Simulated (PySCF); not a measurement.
PySCF 2.14 output of an unrestricted revPBE calculation on a single atom or ion in cc-pVDZ-X2C, with the spin-free X2C one-electron Hamiltonian (Gaussian nucleus):

```
SCF conv_tol = 1e-09
number electrons alpha = 52  beta = 49
    Y. Zhang and W. Yang.,  Phys. Rev. Lett. 80, 890 (1998)
    J. P. Perdew, K. Burke, and M. Ernzerhof.,  Phys. Rev. Lett. 77, 3865 (1996)
    J. P. Perdew, K. Burke, and M. Ernzerhof.,  Phys. Rev. Lett. 78, 1396 (1997)
cycle= 1 E= -36582.9386810011  delta_E= -0.0221  |g|= 0.216  |ddm|= 0.957
cycle= 2 E= -36582.9284294906  delta_E= 0.0103  |g|= 0.36  |ddm|= 0.277
cycle= 3 E= -36582.9441626965  delta_E= -0.0157  |g|= 0.0058  |ddm|= 0.183
cycle= 4 E= -36582.9441675305  delta_E= -4.83e-06  |g|= 0.000564  |ddm|= 0.00885
cycle= 5 E= -36582.9441675877  delta_E= -5.72e-08  |g|= 3.49e-05  |ddm|= 0.0012
cycle= 6 E= -36582.9441666302  delta_E= 9.58e-07  |g|= 0.00146  |ddm|= 0.00687
cycle= 7 E= -36582.9441675889  delta_E= -9.59e-07  |g|= 5.48e-06  |ddm|= 0.00677
cycle= 8 E= -36582.9441675889  delta_E= 1.46e-11  |g|= 3.18e-07  |ddm|= 3.17e-05
converged SCF energy = -36582.9441675889  <S^2> = 3.7501129  2S+1 = 4.0000565
```

The run itself started from symmetry-adapted Hartree-Fock orbitals and held the occupation by maximum overlap, on a logarithmic radial grid, so the iterations belong to that start.

Q: Which element, charge and spin multiplicity is this?

A: No⁺ (nobelium, charge +1), multiplicity 4; the state was [Rn] 5f13 7s1 7p1, one real determinant (an excited configuration).

⟨L²⟩ = 14.02 against 20 for a pure G term, so this real determinant mixes terms. Spin-orbit coupling, absent here, splits the open shell strongly.
